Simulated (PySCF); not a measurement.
Input for PySCF:
```python
from pyscf import gto, scf, dft
from pyscf.hessian import thermo

mol = gto.Mole()
mol.atom = '''
    N    -0.00000000   -0.00000000   -0.64758370
    O     0.00000000    0.00000000    0.56663574
'''
mol.basis = '3-21g'
mol.spin = 1
mol.verbose = 3
mol.build()

mf = dft.UKS(mol)
mf.xc = 'pbe'
mf.kernel()
hess = mf.Hessian().kernel()
freq = thermo.harmonic_analysis(mf.mol, hess)
print('frequencies / cm-1', freq['freq_wavenumber'].round(1))
th = thermo.thermo(mf, freq['freq_au'], 298.15, 101325)
thermo.dump_thermo(mf.mol, th)
```

Task: What is the computed HOMO energy (PBE/3-21G, frequencies (PySCF))?

Result: -4.27 eV

Task: Give the dipole moment at the level PBE/3-21G, frequencies.

Result: 0.01 D

Task: Predict the <S^2> from PBE/3-21G, frequencies.

Result: 0.751

Task: Estimate the Mulliken (on the basis functions themselves) charges in atom order that PBE/3-21G, frequencies returns for this input.

Result: N1 0.18, O2 -0.18

These values belong to the state on which the SCF converged, which isn't shown to be the lowest.
